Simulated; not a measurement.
Removal energies from the livermorium ion Lv4+, [Rn] 5f14 6d10 7s2, by Delta-SCF beside the eigenvalue of the level emptied. Calculated with a radial shooting solver on a logarithmic mesh with Libxc functionals: scalar-relativistic Kohn-Sham, r2SCAN, spin-polarised, spherical densities, finite nucleus; meta-GGA in the generalised Kohn-Sham scheme; Fermi nuclear charge, rms radius of each element as measured or else 0.836 A^(1/3) + 0.57 fm. Open shells are filled with parallel spins first.

| removed from | final configuration | Delta-SCF (eV) | -eigenvalue (eV) |
|---|---|---|---|
| 7s | [Rn] 5f14 6d10 7s1 | 62.601 | 57.334 |
| 6d | [Rn] 5f14 6d9 7s2 | 71.392 | 64.210 |
| 6p | [Hg] 5f14 6p5 6d10 7s2 | 142.27 | 133.96 |
| 5f | [Rn] 5f13 6d10 7s2 | 177.37 | 165.41 |

Time and hardware: 5 timed runs behind this took 0.24 to 0.26 s of wall time each (median 0.25 s), on one thread (processor not recorded).
